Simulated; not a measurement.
Family: bis(dithiolene) complexes. All species are isolated molecules in the gas phase. Each species was relaxed from one start; no search for lower structures was made at this level. Multiplicities of some members were assumed. In the def2 sets, heavy atoms carry core potentials.

Computed with PBE-D3(BJ)/def2-SVPD // r2SCAN-D4/def2-SVP.

```csv
species,coordination number,mean distance from the central atom to its bonded neighbours (Å)
[Au(mnt)2]-,4,2.358
[Pt(mnt)2],4,2.290
[Ni(edt)2],4,2.150
[Au(edt)2]-,4,2.368
```
